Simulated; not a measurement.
Results of a calculation; reference values are marked as such.
Question: Valence configurations of neutral roentgenium (all share [Rn]). Code: a radial shooting solver on a logarithmic mesh with Libxc functionals. Model: scalar-relativistic Kohn-Sham, PBE, spin-polarised, spherical densities, point nucleus; open shells are filled with parallel spins first (spin-orbit coupling, left out, can overturn this in heavy ions). Order these by energy: 5f14 6d10 7s1; 5f14 6d9 7s1 7p1; 5f13.5 6d10 7s1 7p0.5; 5f14 6d10 7p1; 5f13 6d10 7s1 7p1; 5f13.5 6d10 7s0.5 7p1; 5f13 6d10 7s2; 5f12 6d9 7s2 7p2; 5f14 6d8 7s1 7p2; 5f12 6d10 7s1 7p2.

Answer: From the lowest, in eV above it: 5f14 6d10 7s1 0.000; 5f14 6d9 7s1 7p1 5.866; 5f14 6d10 7p1 8.122; 5f14 6d8 7s1 7p2 13.073; 5f13.5 6d10 7s1 7p0.5 32.094; 5f13.5 6d10 7s0.5 7p1 36.432; 5f13 6d10 7s2 58.116; 5f13 6d10 7s1 7p1 66.355; 5f12 6d10 7s1 7p2 141.49; 5f12 6d9 7s2 7p2 143.25. A standard periodic table (an extrapolation for this element) lists [Rn] 5f14 6d10 7s1 as the ground configuration; this level of theory agrees among the configurations tried. The energies are those of spherical high-spin densities, not of single terms.

Time and hardware: 10 timed runs behind this took 0.61 to 0.7 s of wall time each (median 0.67 s), on one thread of Intel Xeon Platinum 8259CL. The hosts were shared, so the times are rough.
